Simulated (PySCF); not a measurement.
Structure problem from calculated spectra and properties.

Formula: C2H7Cl3InN.

| Item | Value |
| --- | --- |
| NMR, other nuclei | isotropic shieldings of nuclei other than C and H, by class: 215 (1 N), 989 (3 Cl) ppm [GIAO PBE0/pcSseg-1 (def2-TZVP on In)] |
| Polarisability | 108.9 au [wB97X-D/def2-SVPD] |
| Valence photoelectron | vertical ionisation energy: 10.98 eV [ΔSCF wB97X-D/def2-SVPD] |
| 13C NMR | chemical shifts (computed TMS as zero) by class: 37.0 (2 C) ppm [GIAO PBE0/pcSseg-1 (def2-TZVP on In)] |
| 1H NMR | chemical shifts (computed TMS as zero) by class: 2.69 (6 H), 1.29 (1 H) ppm [GIAO PBE0/pcSseg-1 (def2-TZVP on In)] |
| Rotational structure | rotational constants A, B, C: 0.869, 0.843, 0.727 GHz [PBE0-D3(BJ)/def2-SVP] |
| UV, strongest line | among the 10 lowest singlet transitions: S9 at 7.57 eV (164 nm, f = 0.229) [TDDFT wB97X-D/def2-SVPD] |
| Dipole | 6.23 D [wB97X-D/def2-SVPD] |

Electronic properties: PySCF, gas phase, density fitting. Levels stand in brackets. Geometry: PBE0-D3(BJ)/def2-SVP; no solvent, vibrations or thermal averaging. Atoms past krypton carry effective core potentials; spin–orbit coupling is left out. NMR values are class means; diastereotopic atoms form classes of their own.

Question: What is the compound? Reason from the data.

Answer: 2 carbons fall into 1 class: carbon bonded to N and 3 H (37.0 ppm, 2 C). Hydrogen classes from least to most shielded: 6 H on 2 like atoms (carbon bonded to N and 3 H) (2.69 ppm, a mean of values up to 1.0 ppm apart in this geometry), 1 H on a nitrogen bonded to 2 C, In and H (1.29 ppm). The other shieldings belong to: 215 ppm, nitrogen bonded to 2 C, In and H; 989 ppm, chlorine bonded to In. By its constants the optimised geometry is an asymmetric top. Structure: In(NHMe2)Cl3 (`C[NH](C)->[In]([Cl])([Cl])[Cl]`). The assignments are read from this structure; whether some other isomer fits the data as well wasn't checked.

Wall-clock times with 14 atoms in the input: PBE0/pcSseg-1 In:def2-TZVP NMR shielding, 44 s; PBE0-D3(BJ)/def2-SVP geometry optimisation, 2.9 min; TDDFT wB97X-D/def2-SVPD, 7.1 min. They ran on one thread of Arm Neoverse V1. Each time covers all that its run computed. The hosts were shared, so the times are rough.
